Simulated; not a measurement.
Calculated with an electronic-structure code (gas phase, PBE0-D4/def2-TZVP geometries, no zero-point term in ΔE). CBS: MP2 limit from def2 TZ/QZ plus the TZ coupled-cluster correction, frozen cores. DFT in def2-TZVPP. Each species was taken in one conformer, which may not be the lowest.

Reaction (ligand exchange at the Si–N bond): `C#CN(C)[SiH2]F` + `OC(O)F` → `OC(F)O[SiH2]F` + `C#CNC`

`C#CN(C)[SiH2]F`:

Cartesian coordinates in Å:
```
C -1.262 -1.686 -1.414
C -0.663 -0.923 -0.704
N 0.008 -0.081 0.096
C 1.269 -0.574 0.648
Si -0.503 1.557 0.252
F 0.143 2.504 -0.860
H -1.798 -2.354 -2.043
H 1.101 -1.502 1.197
H 2.000 -0.757 -0.143
H 1.673 0.171 1.335
H -1.966 1.604 0.079
H -0.002 2.043 1.556
```

`OC(O)F`:

```xyz
7

O     0.160    0.693   -0.962
C     0.194    0.154    0.308
O    -0.426   -1.063    0.393
F    -0.439    1.070    1.086
H     0.616    0.086   -1.553
H     1.210    0.021    0.694
H    -1.316   -0.962    0.033
```

`OC(F)O[SiH2]F`:

```xyz
10

O    -0.691    0.473   -2.143
C     0.023   -0.098   -1.148
F     1.295    0.439   -1.094
O    -0.575    0.120    0.073
Si    0.057   -0.168    1.563
F     0.458   -1.706    1.669
H    -0.936    1.365   -1.867
H     0.136   -1.161   -1.371
H     1.276    0.624    1.815
H    -1.043    0.112    2.503
```

`C#CNC`:

Cartesian coordinates in Å:
```
C -1.827 -1.056 0.634
C -1.051 -0.319 0.082
N -0.167 0.454 -0.558
C 1.235 0.336 -0.197
H -2.521 -1.705 1.108
H -0.482 1.400 -0.712
H 1.828 0.943 -0.882
H 1.543 -0.704 -0.308
H 1.441 0.651 0.833
```

```
        level  ΔE (kcal/mol)
       PBE-D4           -8.4
MP2/CBS(def2)           -8.4
```

Problem. What does CCSD(T)/CBS give? (Estimate.)

Solution. Computed: -8.9 kcal/mol. The listed levels differ from it by 0.5, 0.5 kcal/mol.

Largest T1 diagnostic among the species: 0.012.

The D4 term adds +1.1 kcal/mol with B3LYP and +0.6 kcal/mol with PBE0; it sums over pairs of atoms, weighted by their polarisabilities, and B3LYP, whose exchange is more repulsive, gets the larger term. In def2-TZVPP, CCSD(T) changes the Hartree–Fock value by +3.6 kcal/mol (the triples alone add +0.5 kcal/mol) and MP2 changes it by +4.1 kcal/mol.

B3LYP here is the variant with VWN-RPA as its local correlation; programs differ in this.

CCSD(T)/CBS has its own doubt, a few kJ/mol and more with outer-core shells, so smaller differences from it don't rank the levels.

Wall times of runs on species here (7 to 12 atoms): PBE-D4/def2-TZVPP single point (4 runs), 1.8 to 3 s each on 2 to 4 threads; PBE0-D4/def2-TZVPP single point (4 runs), 2.1 to 3.5 s each on 2 to 4 threads; PBE0-D4/def2-TZVP relaxation (4 runs), 15 to 39 s each on 2 to 4 threads; PBE0-D4/def2-TZVP vibrational analysis (2 runs), 60 to 85 s each on 2 threads; CCSD(T)/def2-TZVPP single point (4 runs), 27 s to 4.9 min each on 2 to 4 threads. They ran on Arm Neoverse V1 or Intel Xeon Platinum 8488C (where recorded). Some hosts were shared with other jobs. The program was a development build.
